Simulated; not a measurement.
Complexes of Co with 6 d electrons: gap (eV) at several levels, gas phase, relaxed structures. Core potentials for I in the def2 sets, no spin–orbit coupling. HOMO and LUMO are taken over both spins. Singlets are spin-restricted. Levels of anions in sets without diffuse functions are rough. Names give formal oxidation states. A dash marks a value that wasn't run or was left out as unsound. The structures are stationary points that may keep the symmetry of their start. Remarks come from the PBE and PBE0 runs and from stability tests at other levels; not every state was tested.

```json
{"species": "trans-[Co(NH3)2(acac)2]+ (C10H20CoN2O4⁺)", "state": "singlet", "geometry": "r2SCAN-D4/def2-SVP", "PBE-D4/def2-SVP": "2.04", "PBE-D4/def2-TZVP": "2.03", "r2SCAN-D4/def2-TZVP": "2.65", "PBE0-D4/def2-SVP": "4.93", "PBE0-D4/def2-TZVP": "4.95", "remarks": "restricted SCF unstable in HF"}
{"species": "CoCl tetrafluorophthalocyanine (C32H12ClCoF4N8)", "state": "singlet", "geometry": "PBE-D4/def2-SVP", "PBE-D4/def2-SVP": "0.55", "PBE-D4/def2-TZVP": "0.44", "r2SCAN-D4/def2-TZVP": "–", "PBE0-D4/def2-SVP": "2.14", "PBE0-D4/def2-TZVP": "1.99", "remarks": "restricted SCF unstable in HF"}
{"species": "CoCl tetraazaporphyrin (C16H8ClCoN8)", "state": "singlet", "geometry": "PBE-D4/def2-SVP", "PBE-D4/def2-SVP": "1.00", "PBE-D4/def2-TZVP": "1.02", "r2SCAN-D4/def2-TZVP": "1.42", "PBE0-D4/def2-SVP": "2.94", "PBE0-D4/def2-TZVP": "2.88", "remarks": "restricted SCF unstable in HF"}
{"species": "[CoI(H2O)5]2+ (CoIO5H10²⁺)", "state": "singlet", "geometry": "r2SCAN-D4/def2-SVP", "PBE-D4/def2-SVP": "0.70", "PBE-D4/def2-TZVP": "0.69", "r2SCAN-D4/def2-TZVP": "1.14", "PBE0-D4/def2-SVP": "3.06", "PBE0-D4/def2-TZVP": "3.11", "remarks": "quintet lower at PBE0, triplet 1.00 eV lower at PBE0-D4/def2-TZVP (not tabulated), restricted SCF unstable in HF"}
{"species": "CoF3", "state": "quintet", "geometry": "PBE0-D4/def2-TZVP", "PBE-D4/def2-SVP": "1.19", "PBE-D4/def2-TZVP": "1.23", "r2SCAN-D4/def2-TZVP": "2.30", "PBE0-D4/def2-SVP": "5.57", "PBE0-D4/def2-TZVP": "5.74", "remarks": "–"}
{"species": "cis-[Co(NCS)2(en)2]+ (C6H16CoN6S2⁺)", "state": "singlet", "geometry": "PBE-D4/def2-SVP", "PBE-D4/def2-SVP": "1.54", "PBE-D4/def2-TZVP": "1.55", "r2SCAN-D4/def2-TZVP": "1.86", "PBE0-D4/def2-SVP": "3.52", "PBE0-D4/def2-TZVP": "3.54", "remarks": "restricted SCF unstable in HF"}
```

(1) Estimate the rows for mer-CoF3(H2O)3 (CoO3F3H6) (singlet, r2SCAN-D4/def2-SVP geometry); trans-[CoCl2(en)2]+ (C4H16Cl2CoN4⁺) (singlet, r2SCAN-D4/def2-SVP geometry); trans-[Co(NCS)2(acac)2]- (C12H14CoN2O4S2⁻) (singlet, PBE-D4/def2-SVP geometry).

(1) 
| species | state | geometry | PBE-D4/def2-SVP | PBE-D4/def2-TZVP | r2SCAN-D4/def2-TZVP | PBE0-D4/def2-SVP | PBE0-D4/def2-TZVP | remarks |
| --- | --- | --- | --- | --- | --- | --- | --- | --- |
| mer-CoF3(H2O)3 (CoO3F3H6) | singlet | r2SCAN-D4/def2-SVP | 1.32 | 1.39 | 2.28 | 5.61 | 5.73 | quintet lower at PBE0 |
| trans-[CoCl2(en)2]+ (C4H16Cl2CoN4⁺) | singlet | r2SCAN-D4/def2-SVP | 2.00 | 2.04 | 2.69 | 5.22 | 5.25 | restricted SCF unstable in HF |
| trans-[Co(NCS)2(acac)2]- (C12H14CoN2O4S2⁻) | singlet | PBE-D4/def2-SVP | 1.24 | 1.38 | 1.88 | 3.78 | 3.98 | restricted SCF unstable in HF |

Timing: 128 timed runs behind this (inputs of 4 to 58 atoms) needed 0.9 s to 2.2 min of wall time each (median 9.8 s), on 2 to 4 threads of various AMD EPYC and Intel Xeon processors, plus one NVIDIA H100 GPU for 105 of the runs. Of these: PBE-D4/def2-SVP single point (13 runs, 4 to 58 atoms), 0.9 to 60 s each on 2 to 4 threads, plus one NVIDIA H100 GPU for 10 of the runs; PBE0-D4/def2-SVP single point (12 runs, 4 to 58 atoms), 1.6 to 63 s each on 2 to 4 threads, plus one NVIDIA H100 GPU for 9 of the runs; r2SCAN-D4/def2-TZVP single point (31 runs, 4 to 37 atoms), 3.1 to 61 s each on 2 to 4 threads, plus one NVIDIA H100 GPU for 26 of the runs; PBE-D4/def2-SVP relaxation (4 runs, 31 to 58 atoms), 19 s to 2.2 min each on one NVIDIA H100 GPU, with 2 to 4 threads. The times give a sense of scale, and aren't a controlled comparison. The hosts and some GPUs were shared with other jobs. The program was a development build.
